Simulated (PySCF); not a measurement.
## Simulated characterisation data

- geometry from GFN2-xTB
- shielding tensors at PBE0/pcSseg-1 (GIAO)
- run in PySCF 2.14.0 with density-fitted response routines
- averaged over atoms made equivalent by symmetry, fast rotation or ring inversion, single conformer, gas phase, non-relativistic

Shifts are taken against calculated references (same method and geometry level): ¹H, ¹³C against TMS. Splittings of carbon signals by F and P are missing where no couplings were computed. Where no couplings were computed, multiplicities follow the n + 1 count of equivalent neighbours, and m marks all less simple cases (inequivalent or close neighbours, rings, F or P nearby). Shifts are as computed. Against solution values, carbons near 30 ppm lie about +3 ppm off and those near 130 ppm about +5 ppm. Of 1211 compounds with measured shifts, 218 miss one by over three times the rms of a fit or turn the order of signals round; such compounds aren't used in these exercises.

Compound 1 (C₇H₇OP). ¹H NMR (400 MHz, computed): δ 3.15 (s, 1H), 2.73 (m, 3H), 2.68 (s, 3H). ¹³C{¹H} NMR (computed): δ 203.9 (C), 171.7 (C), 124.0 (C), 93.5 (CH), 82.1 (C), 21.4 (CH3), 17.2 (CH3). Structure: SMILES C#Cc1pc(C)oc1C.

Compound 2 (C₄H₁₃O₄PSi). ¹H NMR (400 MHz, computed): δ 5.06 (m, 3H), 4.33 (m, 1H), 4.00 (m, 3H), 1.33 (d, 3H), 1.29 (d, 3H). ¹³C{¹H} NMR (computed): δ 73.1 (CH), 53.4 (CH3), 25.5 (CH3), 25.4 (CH3). Structure: `InChI=1S/C4H13O4PSi/c1-4(2)7-9(5,6-3)8-10/h4H,1-3,10H3/t9-/m0/s1`.

Compound 3 (C₅H₁₃OPSi). ¹H NMR (400 MHz, computed): δ 6.22 (m, 1H), 5.78 (m, 1H), 5.45 (m, 2H), 4.28 (d, 2H), 2.21 (m, 2H), 1.15 (t, 3H), 0.92 (m, 2H). ¹³C{¹H} NMR (computed): δ 143.1, 133.0, 71.5, 28.5, 11.9. Structure: SMILES CC/C=C/CO[SiH2]P.

Compound 4 (C₇H₇OP). ¹H NMR (400 MHz, computed): δ 7.71 (m, 1H), 6.85 (m, 1H), 6.65 (m, 1H), 5.31 (m, 1H), 2.06 (s, 3H). ¹³C{¹H} NMR (computed): δ 154.4, 151.7, 123.5, 117.8, 109.8, 77.0, 6.1. Structure: SMILES CC#CPc1ccco1.

Timing: 4 timed runs behind this (PBE0/pcSseg-1 NMR shielding; inputs of 16 to 23 atoms) took 29 s to 2 min of wall time each, on one thread of various Arm Neoverse and Intel Xeon processors (where recorded). Some hosts were shared, so the times are rough.
